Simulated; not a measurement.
Nudged elastic band run: C2H6GeTe

Input file:

```yaml
crystal:
  periodic: [false, false, false]
  atoms:
    - { symbol: Ge, position_ang: [-0.729789, 1.295779, 0.166611] }
    - { symbol: C, position_ang: [0.212628, -0.246022, -0.597201] }
    - { symbol: C, position_ang: [0.970798, -1.174138, 0.238514] }
    - { symbol: Te, position_ang: [-0.896281, -2.193279, -0.432674] }
    - { symbol: H, position_ang: [-1.95422, 1.636648, -0.700258] }
    - { symbol: H, position_ang: [-1.154582, 0.927909, 1.599341] }
    - { symbol: H, position_ang: [0.225057, 2.514966, 0.202032] }
    - { symbol: H, position_ang: [0.565391, -0.129517, -1.627493] }
    - { symbol: H, position_ang: [0.975786, -1.035716, 1.32375] }
    - { symbol: H, position_ang: [1.868312, -1.647628, -0.169621] }
basis:
  gaussian: { orbitals: def2-SVP }
hamiltonian:
  xc: b3lyp
  dispersion: d4
neb:
  order_check: false
  images: 9
  f_tol: 0.03
  max_iterations: 25
  final_atoms:
    - { symbol: Ge, position_ang: [-0.65658541, 1.32762228, 0.20957861] }
    - { symbol: C, position_ang: [0.49853, -0.11194433, -0.45575821] }
    - { symbol: C, position_ang: [0.64594706, -1.37180359, 0.26967055] }
    - { symbol: Te, position_ang: [-0.5889732, -1.74497254, -1.5498545] }
    - { symbol: H, position_ang: [-1.79195609, 0.68100178, 1.02315446] }
    - { symbol: H, position_ang: [0.16775706, 2.26906392, 1.12272653] }
    - { symbol: H, position_ang: [-1.21779861, 2.13433323, -0.97417267] }
    - { symbol: H, position_ang: [1.35967416, 0.20025933, -1.05632054] }
    - { symbol: H, position_ang: [0.06258542, -1.53588278, 1.18064623] }
    - { symbol: H, position_ang: [1.60391962, -1.89867531, 0.23333053] }
  initial_path:
    images:
      - { positions_ang: [[-0.729789, 1.295779, 0.166611], [0.212628, -0.246022, -0.597201], [0.970798, -1.174138, 0.238514], [-0.896281, -2.193279, -0.432674], [-1.95422, 1.636648, -0.700258], [-1.154582, 0.927909, 1.599341], [0.225057, 2.514966, 0.202032], [0.565391, -0.129517, -1.627493], [0.975786, -1.035716, 1.32375], [1.868312, -1.647628, -0.169621]] }
      - { positions_ang: [[-0.69779475, 1.2847785, 0.17238529], [0.25550819, -0.22686589, -0.60404092], [0.89773878, -1.2005023, 0.2362075], [-0.86926416, -2.11234932, -0.59808252], [-1.98276548, 1.45859111, -0.48778585], [-0.93470233, 1.06160907, 1.60020045], [0.06206297, 2.51914232, 0.02326497], [0.71886189, -0.08084888, -1.55431919], [0.81849688, -1.07243678, 1.3225462], [1.81495801, -1.68211583, -0.10737493]] }
      - { positions_ang: [[-0.66580049, 1.27377799, 0.17815959], [0.29838838, -0.20770978, -0.61088084], [0.82467955, -1.2268666, 0.233901], [-0.84224732, -2.03141964, -0.76349104], [-2.01131096, 1.28053423, -0.2753137], [-0.71482265, 1.19530914, 1.6010599], [-0.10093106, 2.52331864, -0.15550206], [0.87233277, -0.03218077, -1.48114539], [0.66120775, -1.10915756, 1.3213424], [1.76160402, -1.71660366, -0.04512887]] }
      - { positions_ang: [[-0.63380624, 1.26277749, 0.18393388], [0.34126857, -0.18855367, -0.61772076], [0.75162033, -1.25323089, 0.2315945], [-0.81523049, -1.95048996, -0.92889956], [-2.03985644, 1.10247734, -0.06284155], [-0.49494298, 1.32900921, 1.60191935], [-0.26392509, 2.52749496, -0.33426909], [1.02580366, 0.01648735, -1.40797158], [0.50391863, -1.14587833, 1.3201386], [1.70825004, -1.75109148, 0.0171172]] }
      - { positions_ang: [[-0.60181198, 1.25177699, 0.18970818], [0.38414876, -0.16939756, -0.62456068], [0.6785611, -1.27959519, 0.22928801], [-0.78821365, -1.86956028, -1.09430807], [-2.06840192, 0.92442046, 0.1496306], [-0.2750633, 1.46270928, 1.6027788], [-0.42691912, 2.53167127, -0.51303612], [1.17927455, 0.06515546, -1.33479778], [0.34662951, -1.18259911, 1.3189348], [1.65489605, -1.78557931, 0.07936327]] }
      - { positions_ang: [[-0.56981773, 1.24077648, 0.19548247], [0.42702895, -0.15024145, -0.6314006], [0.60550188, -1.30595949, 0.22698151], [-0.76119681, -1.78863061, -1.25971659], [-2.09694739, 0.74636357, 0.36210275], [-0.05518363, 1.59640935, 1.60363825], [-0.58991315, 2.53584759, -0.69180315], [1.33274544, 0.11382358, -1.26162397], [0.18934038, -1.21931989, 1.317731], [1.60154206, -1.82006714, 0.14160933]] }
      - { positions_ang: [[-0.58717126, 1.25814564, 0.1983017], [0.44132916, -0.14258202, -0.59627212], [0.61359092, -1.31912831, 0.23551932], [-0.72675209, -1.77989899, -1.31774418], [-2.03594913, 0.73329121, 0.49431309], [-0.01059549, 1.73094026, 1.50745591], [-0.71549024, 2.45554472, -0.74827705], [1.33813118, 0.13111073, -1.22056328], [0.16398939, -1.28263247, 1.29031405], [1.60201757, -1.83578877, 0.15995357]] }
      - { positions_ang: [[-0.6045248, 1.2755148, 0.20112093], [0.45562937, -0.1349226, -0.56114365], [0.62167995, -1.33229713, 0.24405713], [-0.69230736, -1.77116738, -1.37577176], [-1.97495087, 0.72021886, 0.62652343], [0.03399265, 1.86547118, 1.41127357], [-0.84106733, 2.37524185, -0.80475095], [1.34351693, 0.14839788, -1.1795026], [0.1386384, -1.34594505, 1.26289709], [1.60249308, -1.85151041, 0.17829781]] }
      - { positions_ang: [[-0.62187834, 1.29288396, 0.20394015], [0.46992958, -0.12726317, -0.52601517], [0.62976899, -1.34546595, 0.25259493], [-0.65786264, -1.76243577, -1.43379934], [-1.91395261, 0.7071465, 0.75873377], [0.07858078, 2.00000209, 1.31509122], [-0.96664443, 2.29493898, -0.86122486], [1.34890267, 0.16568503, -1.13844191], [0.11328741, -1.40925762, 1.23548014], [1.60296859, -1.86723204, 0.19664205]] }
      - { positions_ang: [[-0.63923187, 1.31025312, 0.20675938], [0.48422979, -0.11960375, -0.49088669], [0.63785802, -1.35863477, 0.26113274], [-0.62341792, -1.75370415, -1.49182692], [-1.85295435, 0.69407414, 0.89094412], [0.12316892, 2.134533, 1.21890888], [-1.09222152, 2.2146361, -0.91769876], [1.35428842, 0.18297218, -1.09738123], [0.08793641, -1.4725702, 1.20806319], [1.6034441, -1.88295367, 0.21498629]] }
      - { positions_ang: [[-0.65658541, 1.32762228, 0.20957861], [0.49853, -0.11194433, -0.45575821], [0.64594706, -1.37180359, 0.26967055], [-0.5889732, -1.74497254, -1.5498545], [-1.79195609, 0.68100178, 1.02315446], [0.16775706, 2.26906392, 1.12272653], [-1.21779861, 2.13433323, -0.97417267], [1.35967416, 0.20025933, -1.05632054], [0.06258542, -1.53588278, 1.18064623], [1.60391962, -1.89867531, 0.23333053]] }
```

Command:

```bash
$ dft run input.yaml --threads 2 --pin off --max-ram 3072MiB --backend cpu --events-out ev --progress --plain --runs-dir out
```

Output, in part (warnings, iteration lines, the closing report on the highest movable image, with atoms numbered from 0):

```
NEB end point (image 0): max|allowed force component| = 5.205e-3 eV/Å (the criterion of neb.relax_end_points is 1.000e-2)
NEB end point (image 10): max|allowed force component| = 7.616e-3 eV/Å (the criterion of neb.relax_end_points is 1.000e-2)
NEB iter   1: max|band force component| = 3.413e0 eV/Å  barrier→ = 0.8749 eV  barrier← = 0.8749 eV  Δτ_max = 0.2000 Å  (296 SCF iters)
NEB iter   2: max|band force component| = 7.554e-1 eV/Å  barrier→ = 0.1656 eV  barrier← = 0.1656 eV  Δτ_max = 0.1983 Å  (288 SCF iters)
NEB iter   3: max|band force component| = 6.031e-1 eV/Å  barrier→ = 0.1086 eV  barrier← = 0.1086 eV  Δτ_max = 0.0792 Å  (290 SCF iters)
NEB iter   4: max|band force component| = 3.197e-1 eV/Å  barrier→ = 0.0877 eV  barrier← = 0.0877 eV  CI = image 5  Δτ_max = 0.0220 Å  (297 SCF iters)
NEB iter   5: max|band force component| = 8.298e-2 eV/Å  barrier→ = 0.0835 eV  barrier← = 0.0835 eV  CI = image 5  Δτ_max = 0.0095 Å  (263 SCF iters)
NEB iter   6: max|band force component| = 3.273e-2 eV/Å  barrier→ = 0.0830 eV  barrier← = 0.0830 eV  CI = image 5  Δτ_max = 0.0079 Å  (225 SCF iters)
NEB iter   7: max|band force component| = 8.100e-3 eV/Å  barrier→ = 0.0829 eV  barrier← = 0.0829 eV  CI = image 5  Δτ_max = 0.0000 Å  (477 SCF iters)
Total energy: -65977.57366630 eV, -2424.6311110307 hartree
Atom 0 at    -0.685337     1.328170     0.197743 Å, force    -0.006415    -0.003301    -0.004497 eV/Å
Atom 1 at     0.345724    -0.179200    -0.544783 Å, force     0.006649    -0.003808     0.003210 eV/Å
Atom 2 at     0.781220    -1.310594     0.273768 Å, force    -0.000035     0.000947    -0.006319 eV/Å
Atom 3 at    -0.785329    -2.027167    -1.137921 Å, force    -0.004066    -0.001804     0.000792 eV/Å
Atom 4 at    -2.200660     1.102618     0.077327 Å, force     0.005257     0.001746     0.001981 eV/Å
Atom 5 at    -0.308582     1.485452     1.688554 Å, force     0.000568     0.001602    -0.000767 eV/Å
Atom 6 at    -0.282877     2.603999    -0.571890 Å, force    -0.001254    -0.001831     0.003556 eV/Å
Atom 7 at     1.016170     0.091632    -1.367106 Å, force     0.002005     0.004792    -0.003033 eV/Å
Atom 8 at     0.447641    -1.378596     1.313268 Å, force    -0.003459     0.001133     0.003635 eV/Å
Atom 9 at     1.755128    -1.767313     0.074040 Å, force     0.000750     0.000524     0.001442 eV/Å
Dipole moment:     0.225416     0.153608     0.127519 e Å
```

It converged. A vibrational analysis at the climbing image gives one clearly imaginary mode, 124i cm⁻¹: a first-order saddle point.

Final band (atoms are numbered from 1 in the order of the input):

```json
{"image": "0", "path coordinate (Å)": "0.00", "energy (eV)": "0.000", "dihedral H5–Ge1–C2–Te4 (°)": "-70"}
{"image": "1", "path coordinate (Å)": "0.42", "energy (eV)": "0.007", "dihedral H5–Ge1–C2–Te4 (°)": "-58"}
{"image": "2", "path coordinate (Å)": "0.84", "energy (eV)": "0.029", "dihedral H5–Ge1–C2–Te4 (°)": "-45"}
{"image": "3", "path coordinate (Å)": "1.26", "energy (eV)": "0.055", "dihedral H5–Ge1–C2–Te4 (°)": "-33"}
{"image": "4", "path coordinate (Å)": "1.68", "energy (eV)": "0.075", "dihedral H5–Ge1–C2–Te4 (°)": "-21"}
{"image": "5", "path coordinate (Å)": "2.10", "energy (eV)": "0.083", "dihedral H5–Ge1–C2–Te4 (°)": "-9"}
{"image": "6", "path coordinate (Å)": "2.52", "energy (eV)": "0.075", "dihedral H5–Ge1–C2–Te4 (°)": "4"}
{"image": "7", "path coordinate (Å)": "2.94", "energy (eV)": "0.054", "dihedral H5–Ge1–C2–Te4 (°)": "16"}
{"image": "8", "path coordinate (Å)": "3.36", "energy (eV)": "0.029", "dihedral H5–Ge1–C2–Te4 (°)": "28"}
{"image": "9", "path coordinate (Å)": "3.78", "energy (eV)": "0.008", "dihedral H5–Ge1–C2–Te4 (°)": "40"}
{"image": "10", "path coordinate (Å)": "4.21", "energy (eV)": "0.000", "dihedral H5–Ge1–C2–Te4 (°)": "52"}
```

The run took 4.2 min on 2 threads of Intel(R) Xeon(R) Platinum 8488C (Sapphire Rapids) (shared host), peak memory 0.34 GiB.
